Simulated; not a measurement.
Species: CSi2, net charge -1, doublet state. 
Coordinates optimised at B3LYP-D3(BJ)/def2-TZVP:
```xyz
3

Si     0.0000     0.0000    -1.7136
C      0.0000     0.0000     0.0000
Si     0.0000     0.0000     1.7136
```
Charge -1, spin multiplicity 2.

Parts of the frozen-core correlation energy in cc-pV(Q+d)Z (hartree). Frozen orbitals: 11; correlated occupied orbitals by spin: 7 and 6; virtual: 165 and 166.

The UHF reference is spin-contaminated (<S^2> 0.33 over the pure value in the largest basis). The T1 diagnostic of CCSD in the largest basis is 0.051, which is high, so the coupled-cluster rows are less sure than usual.

```
term                            value
-------------------------  ----------
reference (HF)             -615.68591
MP2 opposite-spin            -0.26639
MP2 same-spin              (withheld)
CCSD correlation           (withheld)
(T)                        (withheld)
T1 diagnostic                   0.051
largest doubles amplitude       0.056
<S^2> of the reference          1.079
```

Problem. Complete the blanks.

Solution. 
- MP2 same-spin, value: -0.08388
- CCSD correlation, value: -0.37984
- (T), value: -0.02890
